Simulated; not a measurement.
The numbers below are computed, except where a source is named.
Exchange energies: the exact (Fock) value of the Kohn-Sham orbitals and density-functional approximations, in hartree. Species: Bk4+ [Rn] 5f7; Cn [Rn] 5f14 6d10 7s2; Tl+ [Hg]; Sr+ [Kr] 5s1. Code: a radial shooting solver on a logarithmic mesh with Libxc functionals. Model: non-relativistic Kohn-Sham, exchange-only B88, spin-polarised, spherical densities, point nucleus. Every spin shell is full or empty, so the densities are truly spherical. Functionals are evaluated on that one density, not self-consistently.

functional,Bk4+,Cn,Tl+,Sr+
exact,-469.217,-595.205,-351.830,-101.753
LDA,-452.77,-575.67,-338.58,-96.226
PBE,-467.59,-593.12,-350.67,-101.32
revPBE,-467.94,-593.49,-350.97,-101.50
PW86,-467.03,-592.11,-350.49,-101.75
OPTX,-479.09,-608.59,-358.59,-102.69
EV93,-466.55,-591.55,-350.06,-101.67
r2SCAN,-468.11,-593.58,-351.23,-101.71
MVS,-469.35,-595.22,-352.12,-101.79

Timing: 4 timed runs behind this took 0.18 to 0.34 s of wall time each, on one thread of Arm Neoverse V2. The hosts were shared with other jobs, which can slow a run.
